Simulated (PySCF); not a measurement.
How methods differ on the ionisation energy of Bh⁶⁸⁺

Bh⁶⁸⁺ [Kr] 4d3 [4d3/2^3, M_J = 3/2] → Bh⁶⁹⁺ [Kr] 4d2 [4d3/2^2, M_J = 2], as a difference of total energies. All numbers are calculated (PySCF 2.14, the two-component X2C-1e Hamiltonian, in an even-tempered Gaussian basis (15 s from 14 bohr⁻², ratio 2.8; 14 p from 18 bohr⁻², ratio 2.8; 9 d from 18 bohr⁻², ratio 2.8; 3 f from 65 bohr⁻², ratio 3)). Correlated levels: [Ar] 3d10 frozen; the 88 highest virtual spinors dropped. "Screened" scales the spin-orbit matrix elements by Boettger's factors to mimic the two-electron term; Breit and QED terms are absent.

| method | ionisation energy (eV) |
| --- | --- |
| GHF (spin-free) | 4910.9 |
| GMP2 (spin-free) | 4910.7 |
| GHF (screened spin-orbit) | 4977.1 |
| GMP2 (screened spin-orbit) | 4977.5 |

Breit and QED terms and the two-electron picture change are absent.

The spin-free rows relax to the high-spin LS determinant and lack the spin-orbit shift.

The labels give the starting determinants; with spin-orbit coupling the two ends relaxed to ⟨J²⟩ = 3.75, ⟨L²⟩ = 7.78, ⟨S²⟩ = 2.43 and ⟨J²⟩ = 6.00, ⟨L²⟩ = 10.39, ⟨S²⟩ = 1.91.

For comparison: 4980 ± 50 eV (theoretical estimate listed by NIST; NIST Atomic Spectra Database, ionization energies).
